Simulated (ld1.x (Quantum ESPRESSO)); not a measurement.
uranium (U): PAW pseudisation with LDA (PZ), scalar-relativistic reference atom.

```json
{
 "Element": "uranium (U)",
 "Generator": "ld1.x (Quantum ESPRESSO) 7.5",
 "Type": "PAW",
 "Functional": "LDA (PZ)",
 "Relativity": "scalar-relativistic",
 "Frozen core": "[Xe] 4f14 5d10 6s2",
 "Valence charge": "12",
 "Reference configuration": "5f3 6p6 6d1 7s2 7p0",
 "Partial waves": "7s (bound): rcut 3.30, rcutus 3.80 bohr; 7s channel at 3.1 Ry: rcut 3.30, rcutus 3.80 bohr; 6p (bound): rcut 2.55, rcutus 2.85 bohr; 7p (bound, empty): rcut 2.55, rcutus 2.85 bohr; 6d (bound): rcut 3.65, rcutus 4.75 bohr; 6d channel at 0.2 Ry: rcut 3.65, rcutus 4.75 bohr; 5f (bound): rcut 1.30, rcutus 1.40 bohr; 5f channel at 1.75 Ry: rcut 1.30, rcutus 1.40 bohr",
 "Local potential": "all-electron potential smoothed inside 1.35 bohr (lloc = -1)",
 "Core correction": "a·sin(br)/r model core, default radius (ld1.x builds one for every PAW set, though the input has nlcc=.false.)",
 "Augmentation charge": "BG, radius 1.45 bohr"
}
```

(1) Does this generation succeed?

## Answers

(1) No. ld1.x (Quantum ESPRESSO) 7.5 stopped with "new_paw_hamiltonian: negative rho": the spherical valence density built from the smooth waves and the augmentation charge turned negative at some radius.

Time and hardware: the run behind this lasted 0.31 s of wall time on one thread (processor not recorded).
